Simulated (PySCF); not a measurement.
C₂H₄FNOSi, SMILES O=C=N[SiH2]CF. Atoms are numbered in the order given.

```xyz
10

O      2.8829    -1.1996    -0.4389
C      1.9491    -0.5575    -0.1437
N      0.9975     0.1004     0.1720
Si    -0.4176     1.0312     0.4810
C     -1.9454    -0.0841     0.3447
F     -2.0718    -0.5481    -0.9588
H     -0.3451     1.5842     1.8615
H     -0.5038     2.1268    -0.5185
H     -1.8677    -0.9474     1.0308
H     -2.8586     0.4759     0.6219
```
Charge 0, spin multiplicity 1.

Geometry optimised at B3LYP-D3(BJ)/def2-SVP. This is a generated structure with no PubChem entry under its InChIKey; it may be hypothetical. The values are those of a single conformer.

Two levels are set side by side: PBE/pcSseg-1 (PySCF) and PBE0/pcSseg-1 (PySCF). GIAO shifts against CFCl3 (¹⁹F), H2O (¹⁷O), NH3 (¹⁵N), TMS (²⁹Si), TMS (¹H), TMS (¹³C) at the same level; non-relativistic, no solvent, atoms listed together averaged. Differences are taken from unrounded values.

```csv
quantity,PBE
δ(¹⁷O) of O1 (ppm),152.4
δ(¹³C) of C2 (ppm),125.0
δ(¹⁵N) of N3 (ppm),40.1
δ(²⁹Si) of Si4 (ppm),-52.5
δ(¹³C) of C5 (ppm),84.4
δ(¹⁹F) of F6 (ppm),-318.4
```

These are the PBE values. What does PBE0 give? (The exact figures need the calculation; the answer reports its results.)


| quantity | PBE0 | PBE minus PBE0 |
|---|---|---|
| δ(¹⁷O) of O1 (ppm) | 146.1 | 6.3 |
| δ(¹³C) of C2 (ppm) | 130.2 | -5.2 |
| δ(¹⁵N) of N3 (ppm) | 36.4 | 3.7 |
| δ(²⁹Si) of Si4 (ppm) | -47.8 | -4.7 |
| δ(¹³C) of C5 (ppm) | 80.9 | 3.5 |
| δ(¹⁹F) of F6 (ppm) | -300.2 | -18.2 |

Rough cost on one machine, each run with all the roots and properties that it gave: PBE0 against PBE within a factor of 2.
